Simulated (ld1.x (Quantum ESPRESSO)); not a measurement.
**Plane-wave convergence, TM semilocal potential for einsteinium (Es)**

- Element: Es
- Generator: ld1.x (Quantum ESPRESSO) 7.5
- Type: norm-conserving Troullier–Martins (semilocal form)
- Functional: PBE
- Relativity: scalar-relativistic
- Frozen core: [Rn]
- Valence charge: 13
- Reference configuration: 5f11 6d0 7s1 7p0 (charge +1)
- Partial waves: 7p (bound, empty): rc 3.00 bohr; 6d (bound, empty): rc 2.40 bohr; 5f (bound): rc 1.05 bohr; 7s (bound): rc 3.05 bohr
- Local potential: the s channel
- Core correction: none

The pseudo-atom Hamiltonian at the reference potential is diagonalised in spherical Bessel functions j_l(qr) that vanish at 20 bohr, with q² up to the cutoff. All-electron valence levels (Ry): 7p -0.3771, 6d -0.4654, 5f -0.8273, 7s -0.6953.

Q: How do the lowest levels (Ry) of each channel move with the cutoff, and are there ghosts?

A:

| cutoff (Ry) | p #1 | d #1 | f #1 | s #1 | Σ f·Δε (mRy) |
| --- | --- | --- | --- | --- | --- |
| 8 | -0.3665 | -0.4492 | -0.0732 | -0.6930 | 8298.8 |
| 18 | -0.3764 | -0.4652 | -0.0738 | -0.6952 | 8289.4 |
| 30 | -0.3770 | -0.4654 | -0.0747 | -0.6953 | 8279.8 |
| 50 | -0.3771 | -0.4654 | -0.0814 | -0.6953 | 8206.4 |
| 80 | -0.3771 | -0.4654 | -0.4597 | -0.6953 | 4044.4 |
| 120 | -0.3771 | -0.4654 | -0.7667 | -0.6953 | 667.7 |
| 180 | -0.3771 | -0.4654 | -0.8258 | -0.6953 | 17.7 |
| 300 | -0.3771 | -0.4654 | -0.8274 | -0.6953 | 0.2 |
| 400 | -0.3771 | -0.4654 | -0.8274 | -0.6953 | 0.0 |

Result: no extra level below or beside the all-electron valence levels (p, d, f, s tested); the semilocal form is local in each channel, so this says nothing of the separable form that plane-wave codes build from it; 10 mRy is reached at 200 Ry and 1 mRy at 230 Ry.

Its largest configuration-test error is -2415 meV.

Run time: the calculation behind this took 1.9 s of wall time on one thread (processor not recorded).
